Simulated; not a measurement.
Initial-state core-level shifts of neutral roentgenium when its valence configuration changes from [Rn] 5f14 6d10 7s1. Method: scalar-relativistic Kohn-Sham, PBE, spin-polarised, spherical densities, point nucleus; open shells are filled with parallel spins first (spin-orbit coupling, left out, can overturn this in heavy ions); computed with a radial shooting solver on a logarithmic mesh with Libxc functionals. Shifts are changes of the shell-averaged eigenvalues in eV (positive: less bound).

valence,1s,3s,3p,5d
5f14 6d9 7s1 7p1,-4.061,-4.105,-4.103,-4.094
5f14 6d10 7p1,-2.586,-2.539,-2.540,-2.550
5f14 6d8 7s1 7p2,-7.912,-8.014,-8.011,-7.974
5f13 6d10 7s1 7p1,-12.315,-13.634,-13.642,-11.532
5f12 6d10 7s1 7p2,-24.893,-27.611,-27.624,-23.174
5f13.5 6d10 7s1 7p0.5,-6.142,-6.791,-6.795,-5.769
5f13 6d10 7s2,-9.717,-11.079,-11.086,-8.966
5f12 6d9 7s2 7p2,-27.074,-29.896,-29.905,-25.380
5f13.5 6d10 7s0.5 7p1,-7.389,-8.015,-8.020,-6.998

Time and hardware: 10 timed runs behind this needed 0.61 to 0.7 s of wall time each (median 0.67 s), on one thread of Intel Xeon Platinum 8259CL. The hosts were shared with other jobs.
